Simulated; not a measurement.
Consider the substitution at a C–Ge bond: `N=[C](Cl)[GeH3]` + NH₃ → `N=C(N)Cl` + GeH₄.

Calculated with an electronic-structure code (gas phase, PBE0-D4/def2-TZVP geometries, no zero-point term in ΔE). CBS: MP2 limit from def2 TZ/QZ plus the TZ coupled-cluster correction, frozen cores. This one scheme is used for every species. DFT in def2-TZVPP. For Ge outer-core shells are correlated without core-valence functions, which leaves a few kJ/mol of doubt a bond. Scalar relativity is left out up to krypton. Each species was taken in one conformer, which may not be the lowest.

CCSD(T)/CBS gives -8.8 kJ/mol.

Task: Another level gave -21.3 kJ/mol. Which?
A. LDA (SPW92)/def2-TZVPP
B. r2SCAN-D4/def2-TZVPP
C. CCSD(T)/def2-TZVPP
D. ωB97M-V/def2-TZVPP

Result: D. ωB97M-V -21.3, r2SCAN-D4 -30.3, CCSD(T)/def2-TZVPP -11.1, LDA (SPW92) -45.7 kJ/mol.

Largest T1 diagnostic among the species: 0.013.

In def2-TZVPP, CCSD(T) changes the Hartree–Fock value by +17.3 kJ/mol (the triples alone add +1.2 kJ/mol) and MP2 changes it by +15.9 kJ/mol. At CCSD(T), def2-SVP lies −25.9 kJ/mol from the extrapolated value and def2-TZVPP −2.3 kJ/mol. From BLYP to BHLYP (50 % exact exchange), in def2-TZVPP and without D4, ΔE moves by −3.9 kJ/mol.

CCSD(T)/CBS has its own doubt, a few kJ/mol and more with outer-core shells, so smaller differences from it don't rank the levels.

Wall times of runs on species here (4 to 8 atoms): CCSD(T)/def2-SVP single point (4 runs), 0.51 to 2.5 s each; PBE0-D4/def2-TZVP vibrational analysis (4 runs), 7.5 to 66 s each. They ran on 2 to 4 threads of various AMD EPYC and Intel Xeon processors (where recorded). Some hosts were shared, so the times are rough. The program was a development build.
